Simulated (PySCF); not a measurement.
SMILES N#C/C=C\C#N (PBE0/def2-SVP optimised geometry):

```
8

N      2.175     1.529     0.000
C      1.482     0.599     0.000
C      0.673    -0.574     0.000
C     -0.674    -0.574     0.000
C     -1.482     0.599     0.000
N     -2.175     1.529     0.001
H      1.207    -1.529     0.000
H     -1.207    -1.529     0.000
```

Method: PBE0/def2-TZVP (PySCF 2.14.0).

Q: What are the frontier orbital energies and the dipole moment?

A: HOMO-2 -10.33 eV, HOMO-1 -10.32 eV, HOMO -8.87 eV, LUMO -3.16 eV, LUMO+1 -0.54 eV; dipole moment 5.35 D.

On the same geometry PBE/def2-TZVP (PySCF) gives HOMO-2 -8.93 eV, HOMO-1 -8.92 eV, HOMO -7.77 eV, LUMO -4.02 eV, LUMO+1 -1.56 eV; dipole moment 5.18 D.

Meta-Löwdin charges at PBE0/def2-TZVP: N1 -0.17, C2 0.10, C3 -0.10, C4 -0.10, C5 0.10, N6 -0.17, H7 0.17, H8 0.17.
